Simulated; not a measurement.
In(CNMe)H3 (C2H6InN). Charge 0, multiplicity 1. Geometry relaxed at r2SCAN-D4/def2-SVP.

```tsv
atom	x (Å)	y (Å)	z (Å)
In1	1.5023	-1.6739	-1.3776
C2	0.1372	-0.1510	-0.1225
N3	-0.5297	0.5904	0.4856
C4	-1.3337	1.4859	1.2228
H5	-0.9054	1.6284	2.2254
H6	-2.3507	1.0787	1.3171
H7	-1.3777	2.4554	0.7059
H8	0.5602	-1.6362	-2.8378
H9	1.3292	-3.0348	-0.3103
H10	2.9684	-0.7429	-1.3086
```

In the def2 sets In takes a core potential; there is no spin–orbit coupling.

(1) Estimate the harmonic wavenumbers at RKS r2SCAN-D4/def2-SVP (unscaled). Is this a minimum?

Results:

(1) 18i, 71, 71, 172, 298, 298, 436, 436, 606, 606, 613, 1000, 1125, 1126, 1423, 1454, 1454, 1746, 1747, 1760, 2311, 3052, 3163, 3163 cm⁻¹. Yes, no mode is imaginary beyond noise. Zero-point energy 168.3 kJ/mol. Hardware: 4 threads of Arm Neoverse V2 on a shared host. Wall time 54 s.
